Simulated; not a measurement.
Results of a calculation; reference values are marked as such.
U+, 91 electrons, occupied as [Rn] 5f3 7s2. Code: a radial shooting solver on a logarithmic mesh with Libxc functionals. Model: Dirac Kohn-Sham, BLYP, spin-unpolarised, spherical densities, point nucleus; open shells fill j = l - 1/2 first.

Radial electron density D(r) = 4 pi r^2 rho(r):

r (bohr)   D(r) (e/bohr)
0.0008759          19.61
0.001028           24.16
0.001206           29.62
0.001416           36.10
0.001661           43.71
0.001934           52.04
0.002269           61.98
0.002663           73.02
0.003125           84.96
0.003667           97.42
0.004269           109.2
0.00501            120.9
0.00588            130.9
0.0069             138.3
0.008032           142.2
0.009426           142.5
0.01106            139.2
0.01298            133.5
0.01523            127.8
0.01773            125.0
0.02081            127.5
0.02442            136.9
0.02866            151.8
0.03363            167.4
0.03915            176.9
0.04595            176.4
0.05392            165.1
0.06327            150.4
0.07425            143.6
0.08644            150.2
0.1014             165.3
0.119              172.8
0.1397             159.7
0.1639             131.4
0.1908             109.8
0.224              108.1
0.2628             120.4
0.3084             123.0
0.3619             103.5
0.4214             74.59
0.4945             51.29
0.5803             41.66
0.6809             38.16
0.7991             32.61
0.9303             24.96
1.092              17.83
1.281              13.24
1.503              10.16
1.75               7.511
2.054              4.908
2.41               2.946
2.828              1.782
3.319              1.163
3.864             0.7859
4.535             0.4668
5.321             0.2258
6.245            0.08358
7.328            0.02255
8.531           0.004671
10.01          0.0006024

D(r) has 4 maxima, at r = 0.00877, 0.0421, 0.117, 0.292 bohr, and minima at 0.0180, 0.0743, 0.208 bohr, inside which lie 2.07, 10.90, 30.14 electrons.

Run time: the calculation behind this took 0.2 s of wall time on one thread of Arm Neoverse V2. The host was shared with other jobs.
